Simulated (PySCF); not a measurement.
**Unknown compound**

Molecular formula: C8H8O. Simulated spectra:

1H NMR (300 MHz, computed): δ 7.56 (d, 1H), 7.34 (m, 1H), 7.33 (m, 1H), 7.16 (m, 1H), 7.10 (m, 1H), 2.33 (s, 3H).

13C{1H} NMR (computed): δ 187.6 (C), 165.7 (C), 150.4 (CH), 141.0 (CH), 140.0 (CH), 139.1 (CH), 138.4 (CH), 28.8 (CH3).

Level of theory: structure optimised with GFN2-xTB, NMR shieldings at PBE0/pcSseg-1/GIAO, in PySCF 2.14.0 with density-fitted response routines (no relativistic terms, rapidly exchanging positions averaged, in vacuum, a single conformation).

Scale: 1H (σref 31.72) and 13C (σref 186.93) vs TMS (reference shieldings calculated alike).

Which candidate is it?
A. C#CC(C#C)[C@@H]1CCO1
B. COC1c2ccccc21
C. C=C/C(C=O)=C\C#CC
D. Cc1cccccc1=O

Answers

D. 

1. Rings plus π bonds: 5 (1 ring in the answer).
2. 8 carbon signals for 8 carbons: no two carbons are equivalent.
3. Carbon types of the structure: 2 × C, 5 × CH, 1 × CH3, which accounts for all hydrogens.
4. δC 187.6: ring carbonyl carbon.
5. δC 165.7: unsaturated ring carbon.
6. δC 150.4, 141.0, 140.0, 139.1, 138.4: unsaturated ring CH.
7. δC 28.8: methyl carbon on an unsaturated ring; saturated and bonded to C and H only.
8. δH 2.33: hydrogen on a methyl carbon on an unsaturated ring.

The others: COC1c2ccccc21 would give 5 carbon signals, not 8; C=C/C(C=O)=C\C#CC has carbons computed at 192.2, 144.9, 141.0, 130.4, 123.3, 120.7, 85.6, 7.1, with a different DEPT pattern; C#CC(C#C)[C@@H]1CCO1 would give 8 signals for carbon-bound and other non-exchanging H, not 6.

Shifts are as computed. Against solution values, carbons near 30 ppm lie about +3 ppm off and those near 130 ppm about +5 ppm. Of 1211 compounds with measured shifts, 218 miss one by over three times the rms of a fit or turn the order of signals round; such compounds aren't used in these exercises. No couplings were computed; multiplicities are counted from neighbouring protons, with m where these are inequivalent, close in shift, in a saturated or five-membered ring or joined by F or P, and br s for small geminal =CH2 splittings.

Timing: 4 timed runs behind this (PBE0/pcSseg-1 NMR shielding; inputs of 17 atoms) took 28 s to 2.4 min of wall time each, on one thread of Arm Neoverse V1 or Intel Xeon at 2.5 GHz (where recorded). Some hosts were shared, so the times are rough.
